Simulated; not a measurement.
Reaction (redistribution): `C=[CH][Ge]([F])([F])[F]` + `N[Si](O)([SiH3])[SiH3]` → `[OH][Ge]([F])([F])[F]` + `C=C[Si](N)([SiH3])[SiH3]`

Calculated with an electronic-structure code (gas phase, PBE0-D4/def2-TZVP geometries, no zero-point term in ΔE). CCSD(T)/CBS is the MP2 limit (def2-TZVPP, def2-QZVPP) plus CCSD(T) − MP2 in def2-TZVPP, frozen cores. DFT in def2-TZVPP. For Ge outer-core shells are correlated without core-valence functions, which leaves a few kJ/mol of doubt a bond. Scalar relativity is left out up to krypton. One conformer a species, not always the lowest.

`C=[CH][Ge]([F])([F])[F]`:

Z-matrix (Å, degrees):
```
Ge
C 1 1.904
F 1 1.712 2 114.2
F 1 1.714 2 111.0 3 119.9
F 1 1.712 2 114.2 3 -120.2
C 2 1.327 1 120.3 3 -119.8
H 2 1.085 1 118.2 3 60.2
H 6 1.085 2 122.2 1 0.0
H 6 1.086 2 121.1 1 -180.0
```

`N[Si](O)([SiH3])[SiH3]`:

```xyz
14

N    -0.661   -0.097    1.827
Si   -0.088   -0.437    0.254
O     0.018   -2.078    0.007
Si    2.041    0.540    0.068
Si   -1.619    0.505   -1.258
H    -1.631   -0.232    2.064
H    -0.068   -0.218    2.633
H     0.329   -2.375   -0.851
H     2.881    0.210    1.255
H     2.742    0.029   -1.144
H     1.945    2.021   -0.044
H    -1.495    1.988   -1.297
H    -1.377   -0.016   -2.634
H    -3.019    0.159   -0.879
```

`[OH][Ge]([F])([F])[F]`:

```xyz
6

O    -0.519    0.725   -1.081
Ge    0.273   -0.096    0.218
F     1.904    0.363    0.213
F    -0.391    0.287    1.739
F     0.186   -1.791    0.074
H    -1.453    0.512   -1.164
```

`C=C[Si](N)([SiH3])[SiH3]`:

```xyz
17

C    -0.779   -0.964   -2.359
C    -0.977   -0.829   -1.050
Si    0.179    0.128    0.062
N     1.527    0.832   -0.749
Si    0.998   -1.331    1.703
Si   -1.038    1.852    1.082
H    -1.459   -1.524   -2.996
H     0.080   -0.514   -2.849
H    -1.854   -1.300   -0.607
H     1.429    1.661   -1.311
H     2.316    0.277   -1.038
H    -0.118   -2.135    2.276
H     1.662   -0.591    2.810
H     1.989   -2.274    1.111
H    -0.282    2.456    2.213
H    -1.343    2.928    0.096
H    -2.330    1.327    1.606
```

```tsv
level	ΔE (kJ/mol)
r2SCAN-D4	59.9
MP2/def2-TZVPP	53.8
```

(1) What does CCSD(T)/CBS give? (An estimate is asked.)

Largest T1 diagnostic among the species: 0.013.

Results:

(1) The calculation gave: +63.6 kJ/mol. The listed levels differ from it by -3.7, -9.8 kJ/mol.

The D4 term adds −4.5 kJ/mol with B3LYP and −2.9 kJ/mol with PBE0; it sums over pairs of atoms, weighted by their polarisabilities, and B3LYP, whose exchange is more repulsive, gets the larger term. In def2-TZVPP, CCSD(T) changes the Hartree–Fock value by −6.3 kJ/mol (the triples alone add −1.8 kJ/mol) and MP2 changes it by −9.5 kJ/mol.

B3LYP here is the variant with VWN-RPA as its local correlation; programs differ in this.

CCSD(T)/CBS has its own doubt, a few kJ/mol and more with outer-core shells, so smaller differences from it don't rank the levels.

Wall-clock times of runs on species here (6 to 17 atoms): PBE0-D4/def2-TZVPP single point (4 runs), 1.8 to 2.2 s each on 2 to 4 threads, plus one NVIDIA H100 GPU for 2 of the runs; r2SCAN-D4/def2-TZVPP single point (4 runs), 2.5 to 3 s each on 2 to 4 threads, plus one NVIDIA H100 GPU for 2 of the runs; MP2/def2-QZVPP single point (4 runs), 3.7 to 20 s each on 2 to 4 threads, plus one NVIDIA H100 GPU for 2 of the runs; PBE0-D4/def2-TZVP relaxation (4 runs), 15 to 44 s each on 2 to 4 threads, plus one NVIDIA H100 GPU for 2 of the runs; CCSD(T)/def2-TZVPP single point (4 runs), 4 s to 3 min each on 2 to 4 threads, plus one NVIDIA H100 GPU for 2 of the runs; PBE0-D4/def2-TZVP vibrational analysis (2 runs), 59 s to 2.1 min each on 4 threads. They ran on various AMD EPYC, Arm Neoverse and Intel Xeon processors (where recorded). Some hosts and some GPUs were shared, so the times are rough. The program was a development build.
